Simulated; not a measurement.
Reaction (hydrogenolysis of a B–Si bond): `CB(F)[SiH2]F` + H₂ → `CBF` + `F[SiH3]`

Program: an electronic-structure code. Geometries: PBE0-D4/def2-TZVP. ΔE: electronic, gas phase. CCSD(T)/CBS is the MP2 limit (def2-TZVPP, def2-QZVPP) plus CCSD(T) − MP2 in def2-TZVPP, frozen cores. This one scheme is used for every species. DFT in def2-TZVPP. One conformer a species, not always the lowest.

Question: Is it downhill or uphill in electronic energy at CCSD(T)/CBS, and by how much? (Estimate.)

Answer: Computed: Downhill: ΔE = -50.1 kJ/mol.

Question: What do these levels give: B2PLYP, PBE, PBE0, MP2/def2-QZVPP, MP2/CBS(def2), CCSD/CBS(def2)? (Estimate.)

Answer: the program gave: B2PLYP -56.3, PBE -39.9, PBE0 -47.5, MP2/def2-QZVPP -53.5, MP2/CBS(def2) -52.2, CCSD/CBS(def2) -54.9 kJ/mol.

Largest T1 diagnostic among the species: 0.013.

From PBE to PBE0 (25 % exact exchange), in def2-TZVPP and without D4, ΔE moves by −7.7 kJ/mol. The D4 term adds +9.0 kJ/mol with B3LYP and +5.1 kJ/mol with PBE0; it sums over pairs of atoms, weighted by their polarisabilities, and B3LYP, whose exchange is more repulsive, gets the larger term.

B3LYP here is the variant with VWN-RPA as its local correlation; programs differ in this.

Wall-clock times of runs on species here (2 to 10 atoms): PBE0-D4/def2-TZVPP single point (4 runs), 0.05 to 1.8 s each on 2 to 4 threads; MP2/def2-QZVPP single point, 14 s on 4 threads. They ran on AMD EPYC 7R13 or Intel Xeon Platinum 8488C (where recorded). Some hosts were shared, so the times are rough. The program was a development build.
